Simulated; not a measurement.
Reactions of C₄H₇ClO (`C=C(Cl)C(C)O`).

Program: an electronic-structure code. Geometries: PBE0-D4/def2-TZVP. ΔE: electronic, gas phase. CBS: MP2 limit from def2 TZ/QZ plus the TZ coupled-cluster correction, frozen cores. This one scheme is used for every species. Double bonds are as drawn, so ΔE can hold a change between cis and trans. Functionals use def2-TZVPP. def2 core potentials past Kr. For I outer-core shells are correlated without core-valence functions, which leaves a few kJ/mol of doubt a bond. One conformer a species, not always the lowest.

| reaction | CCSD(T)/CBS(def2) (kcal/mol) |
| --- | --- |
| `C=C(Cl)C(C)O` → `C=C(Cl)OCC` | ? |
| `C=C(Cl)C(C)O` + H₂O → `CC(O)O` + `C=CCl` | 5.6 |
| `C=C(Cl)C(C)O` → `C=CC(Cl)OC` | 10.2 |
| `C=C(Cl)C(C)O` → `C/C(Cl)=C/CO` | 0.3 |
| `C=C(Cl)C(C)O` + `[OH][AlH2]` → `CC(O)[O][AlH2]` + `C=CCl` | 6.5 |
| `C=C(Cl)C(C)O` → `CC(Cl)/C=C/O` | ? |
| `C=C(Cl)C(C)O` + HI → `C=C(Cl)I` + `CCO` | 9.4 |
| `C=C(Cl)C(C)O` → `C/C(O)=C/CCl` | -4.7 |
| `C=C(Cl)C(C)O` + `BS` → `BSC(=C)Cl` + `CCO` | 7.7 |
| `C=C(Cl)C(C)O` + H₂ → `C=C(Cl)CC` + H₂O | ? |

Task: Fill in the missing values. (An estimate is asked.)

Result: Computed: `C=C(Cl)C(C)O` → `C=C(Cl)OCC`: +8.5 kcal/mol; `C=C(Cl)C(C)O` → `CC(Cl)/C=C/O`: -1.9 kcal/mol; `C=C(Cl)C(C)O` + H₂ → `C=C(Cl)CC` + H₂O: -24.2 kcal/mol.

Largest T1 diagnostic: 0.015, for `BS`.

Wall times of runs on species here (2 to 13 atoms): PBE0-D4/def2-TZVPP single point (18 runs), 0.05 to 15 s each on 2 to 4 threads, plus one NVIDIA H100 GPU for 6 of the runs; PBE0-D4/def2-TZVP vibrational analysis (12 runs), 0.15 s to 3.6 min each on 2 to 4 threads. They ran on various AMD EPYC, Arm Neoverse and Intel Xeon processors (where recorded). Some hosts and some GPUs were shared with other jobs. The program was a development build.
